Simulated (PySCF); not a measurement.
## Correlation energy of Kr¹⁰⁺ (krypton, charge +10)

[Ar] 3d8, high-spin 3F determinant. Computed with PySCF 2.14 in an even-tempered Gaussian basis (20 s from 0.59 bohr⁻², ratio 2.5; 13 p from 0.76 bohr⁻², ratio 2.5; 9 d from 0.76 bohr⁻², ratio 2.5; 4 f from 4.8 bohr⁻², ratio 2.7; 4 g from 7.3 bohr⁻², ratio 2.7), with the spin-free X2C one-electron Hamiltonian (Gaussian nucleus). Frozen: [Ne]; 16 electrons correlated; the 40 highest virtual orbitals of each spin left out.

```csv
level,correlation energy (mhartree)
CCSD,-646.15
(T),-3.51
CCSD(T),-649.66
```

Diagnostics: T1 = 0.00099, D1 = 0.0020, largest double amplitude 0.013.

Task: Is a single reference adequate?

Result: Yes, within this model without spin-orbit coupling: T1 lies below 0.03 and no double amplitude reaches 0.07.

The PySCF run behind this took 3.8 min of wall time on 2 threads of Arm Neoverse V2. The host was shared with other jobs, which can slow a run. Work shared with other runs, such as the integrals, isn't counted.
